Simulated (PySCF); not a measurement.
Several molecules and their computed UV-vis stick spectra, shuffled. The calculation used TDDFT B3LYP/def2-SVPD, vertical, gas phase, core orbitals frozen in the response in PySCF 2.14.0, density-fitted response routines. Geometries: GFN2-xTB; one conformer of each isolated species. Triplets are in the Tamm–Dancoff approximation.

A. `CC1=CO[C@H]1C=O`
B. `C1=CC(=O)C(Cl)=CC1=O`
C. `C#CCCOC=O`
D. `O=C(O)[C@@H]1C=CC1`

Lowest singlet levels (six at most, fewer where fewer were computed) with oscillator strengths:

1. 224 nm (f 0.007); 200 nm (f 0.019); 187 nm (f 0.012); 184 nm (f 0.024); 176 nm (f 0.078); 172 nm (f 0.084); T1 4.36 eV
2. 211 nm (f 0.002); 187 nm (f 0.000); 187 nm (f 0.007); 186 nm (f 0.001); 181 nm (f 0.008); 179 nm (f 0.002); T1 5.34 eV
3. 299 nm (f 0.018); 285 nm (f 0.013); 201 nm (f 0.104); 200 nm (f 0.001); 189 nm (f 0.045); 188 nm (f 0.017); T1 3.58 eV
4. 489 nm (f 0.000); 441 nm (f 0.000); 378 nm (f 0.018); 294 nm (f 0.000); 266 nm (f 0.212); 224 nm (f 0.000); T1 2.10 eV

Question: Which spectrum belongs to which structure?

Answer: 1 = D, 2 = C, 3 = A, 4 = B.
- A: S1 at 4.15 eV, HOMO→LUMO (55%), HOMO-1→LUMO (43%); Löwdin shares by element: HOMO carbon 58% or more, oxygen 28% or more; LUMO carbon 50% or more, oxygen 31% or more (atoms not listed hold the other 18%); HOMO -6.67 and LUMO -1.51 eV.
- B: S1 at 2.53 eV, HOMO→LUMO (99%); Löwdin shares by element: HOMO oxygen 60%, carbon 17% or more (atoms not listed hold the other 22%); LUMO oxygen 37%, carbon 24% or more (atoms not listed hold the other 39%); HOMO -8.07 and LUMO -4.21 eV; point group Cs, 4 of its 6 listed states under f = 0.0005.
- C: S1 at 5.89 eV, HOMO-2→LUMO (84%), HOMO→LUMO (15%); Löwdin shares by element: HOMO carbon 82% or more, oxygen 4% or more; LUMO oxygen 48%, carbon 40% or more, hydrogen 8% or more; HOMO -7.73 and LUMO -0.43 eV.
- D: S1 at 5.53 eV, HOMO→LUMO (44%), HOMO-1→LUMO (36%); Löwdin shares by element: HOMO carbon 63% or more, oxygen 14% or more (atoms not listed hold the other 23%); LUMO carbon 56% or more, oxygen 16% or more (atoms not listed hold the other 28%); HOMO -7.36 and LUMO -0.56 eV.

Time and hardware: 4 timed runs behind this (TDDFT B3LYP/def2-SVPD; inputs of 12 to 13 atoms) needed 21 to 64 s of wall time each, on one thread of Arm Neoverse V1 or Arm Neoverse V2 (where recorded). Some hosts were shared, so the times are rough.
